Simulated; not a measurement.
Values are calculated unless marked as measured or tabulated.
The zinc ion Zn4+, 26 electrons, occupied as [Ar] 3d8.

Level of theory: scalar-relativistic Kohn-Sham, LDA (Slater exchange, Perdew-Zunger correlation), spin-polarised, spherical densities, finite nucleus; open shells are filled with parallel spins first; Fermi nuclear charge, rms radius 3.9283 fm (a radial shooting solver on a logarithmic mesh with Libxc functionals).

Energy parts (eV):
total: -48667.576
kinetic: 49427.968
electron-nucleus: -115639.627
Hartree: 19361.965
exchange-correlation: -1817.882

Orbitals (lengths in bohr, moments of r in powers of bohr; r(90%) holds 90 % of the orbital's charge):
| orbital | occ. | eigenvalue (eV) | r(90%) | <r> | <r^4> |
|---|---|---|---|---|---|
| 1s up | 1 | -9574.625 | 0.0900 | 0.05038 | 0.00002999 |
| 1s down | 1 | -9574.603 | 0.0900 | 0.05038 | 0.00002998 |
| 2s up | 1 | -1225.079 | 0.351 | 0.2267 | 0.006378 |
| 2s down | 1 | -1223.569 | 0.351 | 0.2265 | 0.006360 |
| 2p up | 3 | -1072.131 | 0.325 | 0.1985 | 0.004716 |
| 2p down | 3 | -1070.969 | 0.324 | 0.1984 | 0.004698 |
| 3s up | 1 | -195.3234 | 1.01 | 0.6727 | 0.4362 |
| 3s down | 1 | -192.8138 | 1.01 | 0.6742 | 0.4410 |
| 3p up | 3 | -149.5054 | 1.07 | 0.6967 | 0.5572 |
| 3p down | 3 | -147.0515 | 1.07 | 0.6990 | 0.5669 |
| 3d up | 5 | -74.7572 | 1.28 | 0.7689 | 1.198 |
| 3d down | 3 | -72.3741 | 1.30 | 0.7779 | 1.274 |

The highest occupied level is 3d down at -72.374 eV. The density falls to 0.001 e/bohr^3 at r = 2.40 bohr.

Time and hardware: the run behind this needed 0.14 s of wall time on one thread (processor not recorded).
